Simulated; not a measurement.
An input meant for In4P4H16, a cluster cut from zinc blende InP (hydrogen-capped) (charge 0, singlet).

```yaml
crystal:
  periodic: [false, false, false]
  atoms:
    - {symbol: In, position_ang: [-1.809961, 1.802369, -1.665080]}
    - {symbol: In, position_ang: [1.809475, -1.799933, -1.661691]}
    - {symbol: In, position_ang: [-1.803208, -1.809756, 1.664181]}
    - {symbol: In, position_ang: [1.795112, 1.805708, 1.668180]}
    - {symbol: P, position_ang: [-2.803574, -0.010331, -0.005714]}
    - {symbol: P, position_ang: [0.011462, -2.803982, 0.007300]}
    - {symbol: P, position_ang: [-0.005613, 2.804158, -0.001292]}
    - {symbol: P, position_ang: [2.804503, 0.010978, -0.001103]}
    - {symbol: H, position_ang: [-3.038244, 3.023703, -1.819904]}
    - {symbol: H, position_ang: [-0.935167, 0.935585, -2.881702]}
    - {symbol: H, position_ang: [3.038389, -3.019945, -1.821405]}
    - {symbol: H, position_ang: [0.931079, -0.931330, -2.874353]}
    - {symbol: H, position_ang: [-3.023974, -3.038810, 1.817100]}
    - {symbol: H, position_ang: [-0.939727, -0.933705, 2.882129]}
    - {symbol: H, position_ang: [0.921435, 0.926769, 2.876734]}
    - {symbol: H, position_ang: [3.015365, 3.033538, 1.834354]}
    - {symbol: H, position_ang: [-3.753236, -0.730289, -0.801221]}
    - {symbol: H, position_ang: [-3.771349, 0.696538, 0.779570]}
    - {symbol: H, position_ang: [-0.694544, -3.771882, -0.778672]}
    - {symbol: H, position_ang: [0.731722, -3.753395, 0.802763]}
    - {symbol: H, position_ang: [0.711686, 3.758208, -0.793959]}
    - {symbol: H, position_ang: [-0.717813, 3.767497, 0.784641]}
    - {symbol: H, position_ang: [3.753456, 0.733591, -0.795040]}
    - {symbol: H, position_ang: [3.772736, -0.695275, 0.784196]}
basis:
  gaussian: {orbitals: def2-mTZVPP}
magnetization: {spin_polarized: true, initial_magnetization: 1}
hamiltonian: {xc: {name: wPBEh}}
scf: {omitted_lower_state_checks: [starts]}
```

```sh
$ dft run in.yaml --threads 4 --pin off --events-out ev --progress --plain --max-ram 6963MiB
```

Shortened log:

```
Error: a molecule whose nuclei and cores have a total charge of 160 cannot have a net charge of 0 together with 1 unpaired electrons
```

In this input the number of unpaired electrons doesn't fit the electron count. The input was rejected before any iteration.

The calculation behind this (24 atoms in its input) lasted 0.05 s of wall time on 4 threads of Arm Neoverse V1. The host was shared, so the time is rough. The program was a development build.
